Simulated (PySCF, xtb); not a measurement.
C₅H₆O, SMILES C=C[C@H]1C=CO1. One conformer was computed; it need not be the lowest.

Harmonic wavenumbers (cm⁻¹) from GFN2-xTB (xtb) at its own minimum, in rising order: 82, 197, 242, 436, 576, 658, 693, 824, 882, 906, 935, 960, 999, 1016, 1031, 1091, 1114, 1171, 1213, 1271, 1280, 1395, 1634, 1712, 2924, 3062, 3111, 3141, 3142, 3205.

Q: What does ωB97X-D3(BJ)/def2-SVP (PySCF) give at its own minimum? (The exact figures need the calculation; the answer reports its results.)

A: 121, 226, 268, 463, 604, 674, 717, 920, 929, 944, 952, 982, 1016, 1039, 1071, 1107, 1184, 1204, 1302, 1330, 1368, 1435, 1675, 1767, 3105, 3175, 3193, 3251, 3285, 3321. Paired by order, the mean absolute difference is 57 cm⁻¹ and the zero-point energies are 58.5 and 60.9 kcal/mol.
